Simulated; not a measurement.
Fr+, configuration [Rn]. All-electron calculation, Dirac Kohn-Sham, PBEsol, spin-unpolarised, spherical densities, point nucleus. Program: a radial shooting solver on a logarithmic mesh with Libxc functionals.

X-ray form factor f0, the Fourier transform of the density (f0(0) = 86):

sin(theta)/lambda (1/angstrom),f0 (electrons)
0.05,84.834
0.1,81.720
0.15,77.529
0.2,73.082
0.25,68.851
0.3,64.989
0.4,58.237
0.5,52.403
0.6,47.299
0.8,39.085
1,32.884
1.25,26.820
1.5,22.138
2,16.398

Time and hardware: the calculation behind this took 0.28 s of wall time on one thread (processor not recorded).
